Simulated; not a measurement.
Zr(C5H4NH2)Cl3 (C5H6Cl3NZr). The state is a singlet with charge 0. Geometry PBE-D4/def2-SVP.

```xyz
16

Zr    0.5871   -1.3623   -0.0599
C     0.1156    1.1297   -0.0336
N     1.1513    2.0256   -0.1910
C    -0.6592    0.5318   -1.0830
C    -1.6301   -0.3352   -0.4856
C    -1.4355   -0.3134    0.9200
C    -0.3425    0.5673    1.2044
H     1.8193    2.0943    0.5772
H     1.5886    2.0646   -1.1122
H    -0.5375    0.7247   -2.1551
H    -2.3719   -0.9355   -1.0265
H    -2.0002   -0.8936    1.6600
H     0.0647    0.7929    2.1968
Cl   -0.4106   -3.5079    0.0975
Cl    2.2813   -1.2715    1.6141
Cl    1.7795   -1.3116   -2.1232
```

In the def2 sets Zr takes a core potential, while STO-3G treats all electrons; there is no spin–orbit coupling.

(1) Estimate the orbital energies around the gap (eV) with HF/STO-3G, PBE-D4/def2-SVP, PBE-D4/def2-TZVP, r2SCAN-D4/def2-TZVP, PBE0-D4/def2-TZVP.

## Answers

(1) 
```csv
orbital,HF/STO-3G,PBE-D4/def2-SVP,PBE-D4/def2-TZVP,r2SCAN-D4/def2-TZVP,PBE0-D4/def2-TZVP
HOMO−5,-10.92,-7.91,-8.01,-8.38,-9.44
HOMO−4,-10.62,-7.72,-7.82,-8.17,-9.19
HOMO−3,-10.35,-7.42,-7.53,-7.90,-8.92
HOMO−2,-9.97,-7.30,-7.42,-7.79,-8.76
HOMO−1,-8.81,-6.63,-6.69,-6.96,-7.84
HOMO,-7.50,-5.65,-5.75,-5.95,-6.82
LUMO,4.21,-2.58,-2.72,-2.63,-1.95
LUMO+1,4.31,-2.43,-2.58,-2.49,-1.82
LUMO+2,4.81,-2.21,-2.34,-2.20,-1.53
LUMO+3,6.91,-0.84,-1.01,-0.86,-0.19
LUMO+4,6.95,-0.74,-0.92,-0.77,-0.13
LUMO+5,9.00,-0.41,-0.64,-0.06,0.09
```

Run times: 5 timed runs behind this (inputs of 16 atoms) took 2.1 to 7 s of wall time each (median 3.6 s), on 2 threads of AMD EPYC 7R13, plus one NVIDIA H100 GPU for 3 of the runs. Among them: PBE0-D4/def2-TZVP single point, 2.4 s on one NVIDIA H100 GPU, with 2 threads; PBE-D4/def2-SVP single point, 7 s on 2 threads. This isn't a like-for-like benchmark. The hosts and some GPUs were shared, so the times are rough. The program was a development build.
